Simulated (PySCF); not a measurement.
# SMILES C1=CC(C=O)=CC=C1C#N, C8H5NO

Geometry (Å), atoms numbered from 1 in this order:
```xyz
15

N     4.113    0.183    0.558
C     2.968    0.177    0.377
C     1.553    0.170    0.153
C     0.865    1.385   -0.019
C    -0.503    1.374   -0.236
C    -1.197    0.159   -0.283
C    -2.662    0.156   -0.515
O    -3.322    1.150   -0.672
C    -0.511   -1.047   -0.112
C     0.861   -1.049    0.106
H     1.418    2.325    0.020
H    -1.067    2.300   -0.373
H    -3.129   -0.862   -0.536
H    -1.060   -1.992   -0.150
H     1.406   -1.985    0.241
```

Method used: PySCF, TDDFT CAM-B3LYP/aug-cc-pVDZ excited states, vertical, gas phase. Geometry: PBE0-D3(BJ)/def2-SVP.

How strongly do the lowest singlets absorb one photon, and two photons of half the energy?

δ for parallel linear polarisation; σ at the peak of a Lorentzian of half width 0.1 eV, single beam; Ω is circular over linear.
| state | E (eV) | f | photon λ (nm) | δ (au) | σ (GM) | Ω | main |
| --- | --- | --- | --- | --- | --- | --- | --- |
| S1 | 3.73 | 0.000 | 665 | <0.1 | 0.00 | – | HOMO−1→LUMO 0.82, HOMO−1→LUMO+5 0.14 |
| S2 | 4.82 | 0.028 | 514 | 2.09 | 0.02 | 0.51 | HOMO−2→LUMO 0.79, HOMO→LUMO+1 0.18 |
| S3 | 5.06 | 0.445 | 490 | 238 | 2.24 | 0.65 | HOMO→LUMO 0.92 |
| S4 | 6.24 | 0.000 | 397 | <0.1 | 0.00 | – | HOMO−3→LUMO 0.82 |
| S5 | 6.39 | 0.218 | 388 | 7.87 | 0.12 | 1.38 | HOMO→LUMO+1 0.74, HOMO−2→LUMO 0.18 |
| S6 | 6.43 | 0.000 | 386 | 0.57 | 0.01 | 1.50 | HOMO−1→LUMO+1 0.95 |

Among these, the strongest one-photon state is S3, the strongest two-photon state S3, with a dipole change of 2.3 D (relaxed, norm of the difference vector).

The PySCF run behind this (15 atoms in its input) took 62 s on one thread of AMD EPYC 9R14. The host was shared, so the time is rough.
